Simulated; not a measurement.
Harmonic frequencies (cm⁻¹) at PBE0-D4/def2-TZVP from the program: 41, 79, 79, 230, 335, 359, 411, 446, 526, 573, 712, 719, 758, 813, 880, 881, 897, 924, 1000, 1265, 1748, 2152, 2162, 2170, 2225, 2239, 3545.

Each molecule was computed in one conformer, which needn't be the lowest.

(1) Which molecule is it?
A. `N[Si]1(F)[CH2][GeH2]1`
B. `CC(F)([SiH3])Cl`
C. `N[C]1(F)[SiH2][GeH2]1`
D. `N=C(F)[SiH2][GeH3]`

Answers

(1) D.

Wall-clock times of runs on species here: PBE0-D4/def2-TZVP vibrational analysis (4 runs), 2.4 to 3.7 min each. They ran on 4 threads of various Arm Neoverse and Intel Xeon processors (where recorded). Some shared hosts; development build.
